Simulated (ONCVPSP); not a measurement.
## Logarithmic derivatives: Cu (Z = 29), ONCV

copper (Cu), optimised norm-conserving Vanderbilt (ONCV), made with ONCVPSP 4.0.1 (PBE, scalar-relativistic). Core [Ne], reference 3s2 3p6 3d10 (charge +1). Waves: 3s: rc 0.70 bohr, ncon 3, nbas 7, qcut 9.2 1/bohr, 3 projectors, debl 0.9 Ha; 3p: rc 1.05 bohr, ncon 4, nbas 7, qcut 16 1/bohr, 2 projectors, debl 1 Ha; 3d: rc 1.35 bohr, ncon 3, nbas 8, qcut 10.7 1/bohr, 3 projectors, debl 1.8 Ha. Local part: polynomial inside 0.65 bohr (lpopt 5, dvloc0 3 Ha). Core correction: none.

In the s channel the program set the typed energies aside and used -4.532, 0.250, 1.150 Ha. In the p channel the program set the typed energies aside and used -2.969, 0.250 Ha.

The phase is arctan(r·R′/R) of the radial function R(r), unwrapped; energies in Ha, scanned from -6 to 5 Ha. A pole is an energy at which the radial function vanishes at the test radius. The pseudo phase is shifted by a multiple of π to meet the all-electron one at the reference energy, and phase errors are pseudo minus all-electron; the curves can meet again beyond the range given. Levels narrower than the energy grid can be missing from the lists of poles.

```json
{"channel": "s", "radius (bohr)": "0.71", "reference energy (Ha)": "-4.53", "poles, all-electron": "none", "poles, pseudo": "none", "unbroken range about the reference energy with phases within 0.05 rad": "the whole range", "phase error 1 Ha above the reference energy (rad)": "+0.000"}
{"channel": "p", "radius (bohr)": "1.06", "reference energy (Ha)": "-2.97", "poles, all-electron": "-1.26", "poles, pseudo": "-1.26", "unbroken range about the reference energy with phases within 0.05 rad": "the whole range", "phase error 1 Ha above the reference energy (rad)": "+0.000"}
{"channel": "d", "radius (bohr)": "1.37", "reference energy (Ha)": "-0.50", "poles, all-electron": "0.20", "poles, pseudo": "0.20", "unbroken range about the reference energy with phases within 0.05 rad": "the whole range", "phase error 1 Ha above the reference energy (rad)": "+0.000"}
```

Note: ghosts flagged at negative energy: s at -1270.4 eV; GHOST(+) flags only above 600 eV. A true bound ghost makes a file unfit for plane-wave use.

Phases in the p channel:

```csv
E (Ha),all-electron,pseudo
-5.96,0.851,0.851
-5.40,0.647,0.647
-4.84,0.281,0.281
-4.28,-0.293,-0.293
-3.72,-0.832,-0.832
-3.16,-1.158,-1.158
-2.60,-1.344,-1.344
-2.04,-1.461,-1.461
-1.48,-1.544,-1.544
-0.92,-1.608,-1.608
-0.36,-1.662,-1.662
0.20,-1.711,-1.711
0.76,-1.758,-1.758
1.32,-1.807,-1.807
1.88,-1.861,-1.861
2.44,-1.923,-1.923
3.00,-1.999,-2.000
3.56,-2.099,-2.099
4.12,-2.235,-2.235
4.68,-2.430,-2.431
```

Run time: the ONCVPSP run behind this needed 4.9 s of wall time on one thread (processor not recorded).
